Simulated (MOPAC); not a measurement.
MOPAC input (PM3):

```
PM3 FORCE THERMO(298,298) PRECISE LET GEO-OK AUX(PRECISION=9) THREADS=1
ClLi

Li    0.00000000 1    0.00000000 1   -1.64796075 1
Cl   -0.00000000 1   -0.00000000 1    0.23611275 1
```

From the output:

```
    Cl    2   1.127656   1.127655

          HEAT OF FORMATION =     -47.971971 KCALS/MOLE

          ZERO POINT ENERGY       0.821 KCAL/MOL

           NORMAL COORDINATE ANALYSIS (Total motion = 1 Angstrom)

   Root No.       1

                 1 Sig

                 574.3

           1    0.8363
           2   -0.0000
           3   -0.0000
           4   -0.1637
           5   -0.0000
           6    0.0000

           MASS-WEIGHTED COORDINATE ANALYSIS (NORMAL COORDINATES)

   Root No.       1

                 1 Sig

                 574.3

           1    0.9145
           2   -0.0000
           3   -0.0000
           4   -0.4046
           5   -0.0000
           6    0.0000

          DESCRIPTION OF VIBRATIONS

 VIBRATION          1    1Sig        ATOM PAIR     ENERGY CONTRIBUTION    RADIAL
 FREQUENCY           574.25         Li1 -- Cl2        +100.0% (100.0%)    100.0%
 TRANSITION DIPOLE   3.1938
 TRAVEL (Ang.)       0.1422
 REDUCED MASS        5.8039
 EFFECTIVE MASS     10.0989
 FORCE CONSTANT      1.1277

      SYMMETRY NUMBER FOR POINT-GROUP C*v =  1

          SYSTEM IS A GROUND STATE

 ClLi

          MOLECULE IS LINEAR

          THERE ARE  1 GENUINE VIBRATIONS IN THIS SYSTEM
          THIS THERMODYNAMICS CALCULATION IS LIMITED TO
          MOLECULES WHICH HAVE NO INTERNAL ROTATIONS

                    CALCULATED THERMODYNAMIC PROPERTIES
                                          *
   TEMP. (K)   PARTITION FUNCTION   H.O.F.    ENTHALPY  HEAT CAPACITY ENTROPY
                                   KCAL/MOL   CAL/MOLE    CAL/K/MOL  CAL/K/MOL

 298.00  VIB.     0.1067D+01                   109.4614     1.0863     0.4956
         ROT.     0.2531D+03                   592.1869     1.9872    12.9842
         INT.     0.2700D+03                   701.6483     3.0735    13.4798
         TRA.     0.2668D+27                  1480.4672     4.9680    37.1577
         TOT.                      -47.972    2182.1155     8.0415    50.6374

   *: NOTE: HEATS OF FORMATION ARE RELATIVE TO THE
            ELEMENTS IN THEIR STANDARD STATE AT 298K
              (=  Standard Enthalpy of Formation).

            Hvib:  Zero-point energy is not included.
                   frequencies of less than zero cm-1 are not included.
            Hrot = (3/2)RT
            Htra = (3/2)RT + pV = (5/2)RT

            Heat capacity is Cp, not Cv

          For more information, see: HTTP://OpenMOPAC.net/Manual/thermochemistry.html

           FORCE CONSTANT IN CARTESIAN COORDINATES (Millidynes/A)

    ATOM   CHEMICAL       X               Y               Z
   NUMBER   SYMBOL  FORCE CONSTANT  FORCE CONSTANT  FORCE CONSTANT

      1      Li        1.127656       -0.000241       -0.000241
      2      Cl        1.127656       -0.000241       -0.000241

 **********************
 *                    *
 * JOB ENDED NORMALLY *
 *                    *
 **********************

 == MOPAC DONE ==
```
